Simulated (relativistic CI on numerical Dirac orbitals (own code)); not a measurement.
## Level scheme of Lr XXXVII

Method of calculation: Dirac-Coulomb-Breit CI, KLI orbitals optimised for each configuration, QED by a radiative potential, unscaled Slater integrals (own radial code, finite nucleus).

Configurations in the expansion (outside the closed core [Kr] 4d10): 4f14 5s2 5p5, 4f14 5s 5p6, 4f14 5s2 5p4 5d, 4f14 5s2 5p4 5f, 4f14 5s 5p5 5d, 4f14 5s2 5p4 5g, 4f14 5s 5p5 5f, 4f13 5s2 5p6, 4f14 5p6 5d, 4f14 5s2 5p3 5d 5f, 4f14 5s2 5p4 6s, 4f14 5s 5p5 5g, 4f14 5s 5p4 5d2. Double excitations out of closed p, d and f shells are left out; levels of such configurations are missing from the list, as are those of other unlisted configurations, and high levels can miss mixing partners.

The lowest level is 4f14 5s2 5p5 2P°_3/2, with 100 % of that term; Hund's rules for 4f14 5s2 5p5 give 2P° with J = 3/2, in agreement.

| No. | Configuration | Term | J | E (eV) | % | Next component (%) | Landé g | jj configuration (%) |
| --- | --- | --- | --- | --- | --- | --- | --- | --- |
| 1 | 4f14 5s2 5p5 | 2P° | 3/2 | 0.000 | 100 |  | 1.330 | 5p3/2^3 (100) |
| 2 | 4f14 5s2 5p4 5d | 4D | 3/2 | 132.283 | 34 | 33 2D | 1.186 | 5p3/2^2 5d3/2 (99) |
| 3 | 4f14 5s2 5p4 5d | 4D | 5/2 | 134.607 | 38 | 23 2F | 1.188 | 5p3/2^2 5d3/2 (96) |
| 4 | 4f14 5s2 5p4 5d | 4P | 1/2 | 134.863 | 49 | 29 2P | 1.680 | 5p3/2^2 5d3/2 (97) |
| 5 | 4f14 5s2 5p4 5d | 2F | 7/2 | 136.181 | 35 | 29 4F | 1.114 | 5p3/2^2 5d3/2 (99) |
| 6 | 4f14 5s2 5p4 5d | 2D | 3/2 | 143.185 | 66 | 18 4F | 0.839 | 5p3/2^2 5d3/2 (98) |
| 7 | 4f14 5s2 5p5 | 2P° | 1/2 | 146.146 | 100 |  | 0.660 | 5p1/2 5p3/2^4 (100) |
| 8 | 4f14 5s2 5p4 5d | 2F | 7/2 | 158.249 | 49 | 41 4D | 1.250 | 5p3/2^2 5d5/2 (99) |
| 9 | 4f14 5s2 5p4 5d | 4F | 9/2 | 159.157 | 68 | 32 2G | 1.259 | 5p3/2^2 5d5/2 (100) |
| 10 | 4f14 5s2 5p4 5d | 2P | 1/2 | 162.075 | 56 | 23 2S | 1.234 | 5p3/2^2 5d5/2 (96) |
| 11 | 4f14 5s2 5p4 5d | 2D | 5/2 | 169.301 | 54 | 22 4P | 1.212 | 5p3/2^2 5d5/2 (99) |
| 12 | 4f14 5s2 5p4 5d | 2P | 3/2 | 174.132 | 40 | 33 2D | 1.202 | 5p3/2^2 5d5/2 (96) |
| 13 | 4f14 5s2 5p4 5d | 2D | 5/2 | 177.357 | 57 | 16 4D | 1.176 | 5p3/2^2 5d5/2 (95) |
| 14 | 4f14 5s 5p6 | 2S | 1/2 | 240.973 | 88 | 6 4f14 5s2 5p4 5d 4P | 2.003 | 5s (88) |
| 15 | 4f14 5s2 5p4 5d | 4D | 1/2 | 274.645 | 81 | 15 2P | 0.182 | 5p1/2 5p3/2^3 5d3/2 (98) |
| 16 | 4f14 5s2 5p4 5d | 4D | 3/2 | 278.420 | 33 | 32 4F | 0.944 | 5p1/2 5p3/2^3 5d3/2 (96) |
| 17 | 4f14 5s2 5p4 5d | 4F | 5/2 | 281.212 | 49 | 37 2F | 0.988 | 5p1/2 5p3/2^3 5d3/2 (99) |
| 18 | 4f14 5s2 5p4 5d | 2G | 7/2 | 282.197 | 59 | 25 2F | 1.007 | 5p1/2 5p3/2^3 5d3/2 (99) |
| 19 | 4f14 5s2 5p4 5d | 2D | 5/2 | 294.242 | 48 | 26 2F | 1.139 | 5p1/2 5p3/2^3 5d3/2 (97) |
| 20 | 4f14 5s2 5p4 5d | 2S | 1/2 | 294.480 | 36 | 29 2P | 1.797 | 5p1/2 5p3/2^3 5d3/2 (90) |
| 21 | 4f14 5s2 5p4 5d | 2P | 3/2 | 294.590 | 44 | 24 2D | 1.238 | 5p1/2 5p3/2^3 5d3/2 (96) |
| 22 | 4f14 5s2 5p4 5d | 4D | 7/2 | 302.309 | 45 | 38 4F | 1.304 | 5p1/2 5p3/2^3 5d5/2 (99) |
| 23 | 4f14 5s2 5p4 5d | 2P | 3/2 | 305.122 | 50 | 19 4P | 1.287 | 5p1/2 5p3/2^3 5d5/2 (99) |
| 24 | 4f14 5s2 5p4 5d | 2F | 5/2 | 306.583 | 47 | 20 4P | 1.133 | 5p1/2 5p3/2^3 5d5/2 (99) |
| 25 | 4f14 5s2 5p4 5d | 2G | 9/2 | 306.985 | 68 | 32 4F | 1.179 | 5p1/2 5p3/2^3 5d5/2 (99) |
| 26 | 4f14 5s2 5p4 5d | 2D | 5/2 | 308.912 | 53 | 29 4P | 1.259 | 5p1/2 5p3/2^3 5d5/2 (99) |
| 27 | 4f14 5s2 5p4 5d | 2F | 7/2 | 311.894 | 74 | 14 4F | 1.149 | 5p1/2 5p3/2^3 5d5/2 (99) |
| 28 | 4f14 5s2 5p4 5d | 2D | 3/2 | 325.109 | 66 | 14 2P | 0.867 | 5p1/2 5p3/2^3 5d5/2 (93) |
| 29 | 4f14 5s2 5p4 5d | 2P | 1/2 | 328.896 | 67 | 29 2S | 1.086 | 5p1/2 5p3/2^3 5d5/2 (93) |
| 30 | 4f14 5s2 5p4 5f | 2F° | 5/2 | 334.791 | 39 | 39 4F° | 1.004 | 5p3/2^2 5f5/2 (95) |
| 31 | 4f14 5s2 5p4 5f | 2D° | 3/2 | 336.083 | 40 | 32 4D° | 0.849 | 5p3/2^2 5f5/2 (93) |
| 32 | 4f14 5s2 5p4 5f | 4F° | 7/2 | 337.343 | 44 | 18 2G° | 1.134 | 5p3/2^2 5f5/2 (80) |
| 33 | 4f14 5s2 5p4 5f | 4D° | 1/2 | 338.723 | 65 | 32 2P° | 0.221 | 5p3/2^2 5f5/2 (96) |
| 34 | 4f14 5s2 5p4 5f | 4G° | 9/2 | 340.175 | 34 | 30 2G° | 1.101 | 5p3/2^2 5f5/2 (93) |
| 35 | 4f14 5s2 5p4 5f | 2G° | 9/2 | 343.762 | 54 | 34 4F° | 1.173 | 5p3/2^2 5f7/2 (92) |
| 36 | 4f14 5s2 5p4 5f | 4G° | 11/2 | 345.118 | 68 | 32 2H° | 1.211 | 5p3/2^2 5f7/2 (100) |
| 37 | 4f14 5s2 5p4 5f | 2F° | 5/2 | 345.516 | 52 | 23 4D° | 0.988 | 5p3/2^2 5f5/2 (70) |
| 38 | 4f14 5s2 5p4 5f | 2D° | 3/2 | 347.587 | 43 | 31 2P° | 1.057 | 5p3/2^2 5f7/2 (95) |
| 39 | 4f14 5s2 5p4 5f | 2F° | 7/2 | 351.645 | 55 | 26 2G° | 1.101 | 5p3/2^2 5f7/2 (83) |
| 40 | 4f14 5s2 5p4 5f | 2D° | 5/2 | 353.489 | 42 | 38 2F° | 1.005 | 5p3/2^2 5f7/2 (70) |
| 41 | 4f14 5s2 5p4 5f | 2F° | 7/2 | 354.671 | 63 | 15 4D° | 1.146 | 5p3/2^2 5f7/2 (97) |
| 42 | 4f14 5s 5p5 5d | 4P° | 1/2 | 372.958 | 91 | 7 4D° | 2.427 | 5s 5p3/2^3 5d3/2 (98) |
| 43 | 4f14 5s 5p5 5d | 4P° | 3/2 | 377.404 | 59 | 31 4D° | 1.483 | 5s 5p3/2^3 5d3/2 (93) |
| 44 | 4f14 5s 5p5 5d | 4D° | 5/2 | 381.279 | 44 | 23 4F° | 1.254 | 5s 5p3/2^3 5d3/2 (94) |
| 45 | 4f14 5s 5p5 5d | 4F° | 7/2 | 381.762 | 46 | 40 2F° | 1.211 | 5s 5p3/2^3 5d3/2 (94) |
| 46 | 4f14 5s 5p5 5d | 2P° | 1/2 | 391.668 | 69 | 28 4D° | 0.466 | 5s 5p3/2^3 5d3/2 (95) |
| 47 | 4f14 5s 5p5 5d | 2D° | 3/2 | 392.724 | 48 | 20 4F° | 0.884 | 5s 5p3/2^3 5d3/2 (92) |
| 48 | 4f14 5s 5p5 5d | 2F° | 5/2 | 392.816 | 58 | 18 4F° | 0.983 | 5s 5p3/2^3 5d3/2 (93) |
| 49 | 4f14 5s2 5p4 6s | 4P | 5/2 | 397.953 | 69 | 31 2D | 1.471 | 5p3/2^2 6s (100) |
| 50 | 4f14 5s2 5p4 6s | 2P | 3/2 | 400.240 | 56 | 32 2D | 1.204 | 5p3/2^2 6s (100) |
| 51 | 4f14 5s 5p5 5d | 4F° | 9/2 | 400.276 | 97 | 2 4f14 5s2 5p4 5f 2G° | 1.325 | 5s 5p3/2^3 5d5/2 (97) |
| 52 | 4f14 5s 5p5 5d | 2D° | 5/2 | 405.133 | 53 | 34 4P° | 1.317 | 5s 5p3/2^3 5d5/2 (95) |
| 53 | 4f14 5s2 5p4 6s | 2S | 1/2 | 406.162 | 65 | 24 4P | 2.006 | 5p3/2^2 6s (100) |
| 54 | 4f14 5s 5p5 5d | 4D° | 7/2 | 407.125 | 58 | 36 2F° | 1.309 | 5s 5p3/2^3 5d5/2 (97) |
| 55 | 4f14 5s 5p5 5d | 2D° | 3/2 | 411.970 | 52 | 39 2P° | 1.050 | 5s 5p3/2^3 5d5/2 (95) |
| 56 | 4f14 5s 5p5 5d | 2F° | 7/2 | 416.474 | 72 | 17 4F° | 1.183 | 5s 5p3/2^3 5d5/2 (98) |
| 57 | 4f14 5s 5p5 5d | 2D° | 5/2 | 419.848 | 55 | 28 2F° | 1.132 | 5s 5p3/2^3 5d5/2 (98) |
| 58 | 4f14 5s 5p5 5d | 2P° | 1/2 | 425.160 | 69 | 25 4D° | 0.602 | 5s 5p3/2^3 5d5/2 (95) |
| 59 | 4f14 5s 5p5 5d | 2P° | 3/2 | 429.725 | 56 | 16 4D° | 1.261 | 5s 5p3/2^3 5d5/2 (91) |
| 60 | 4f14 5s2 5p4 5d | 2D | 3/2 | 438.500 | 51 | 26 4F | 0.808 | 5p3/2^4 5d3/2 (98) |
| 61 | 4f14 5s2 5p4 5d | 2D | 5/2 | 456.317 | 40 | 18 2F | 1.193 | 5p3/2^4 5d5/2 (99) |
| 62 | 4f14 5s2 5p3 5d 5f | 4I | 9/2 | 466.987 | 30 | 27 2H | 0.899 | 5p3/2 5d3/2 5f5/2 (98) |
| 63 | 4f14 5s2 5p3 5d 5f | 4H | 7/2 | 468.148 | 30 | 25 2G | 0.883 | 5p3/2 5d3/2 5f5/2 (96) |
| 64 | 4f14 5s2 5p3 5d 5f | 4G | 5/2 | 471.224 | 49 | 23 6H | 0.604 | 5p3/2 5d3/2 5f5/2 (99) |
| 65 | 4f14 5s2 5p3 5d 5f | 4F | 3/2 | 471.774 | 26 | 24 2D | 0.903 | 5p3/2 5d3/2 5f5/2 (94) |
| 66 | 4f14 5s2 5p3 5d 5f | 4I | 11/2 | 471.821 | 21 | 20 2I | 1.014 | 5p3/2 5d3/2 5f5/2 (87) |
| 67 | 4f14 5s2 5p3 5d 5f | 4D | 1/2 | 471.982 | 44 | 30 2P | 0.297 | 5p3/2 5d3/2 5f5/2 (95) |
| 68 | 4f14 5s2 5p3 5d 5f | 2F | 5/2 | 472.308 | 20 | 20 4F | 1.011 | 5p3/2 5d3/2 5f5/2 (91) |
| 69 | 4f14 5s2 5p3 5d 5f | 2G | 7/2 | 473.802 | 20 | 17 2F | 1.019 | 5p3/2 5d3/2 5f5/2 (87) |
| 70 | 4f13 5s2 5p6 | 2F° | 7/2 | 476.500 | 100 |  | 1.136 | 4f7/2^7 (100) |

Energies count from the lowest computed level; ° marks odd parity. Filled j subshells are mostly left out of the jj labels.

The mean weight of the leading LS term, summed over parents, in these 70 levels is 54 %, and that of the leading jj configuration (from the same eigenvectors) 95 %, so jj coupling describes them better and the LS labels are nominal.

At this charge energies of transitions that change n are usually good to better than 1 %, and those within a shell (Δn = 0) to a few per cent.

LS names give the leading component of a level, which can be under half, so a name can repeat, a term be missing and a line seem to break the LS rules.

Time and hardware: the run behind this took 1.7 s of wall time on one thread of Arm Neoverse N1. The host was shared, so the time is rough.
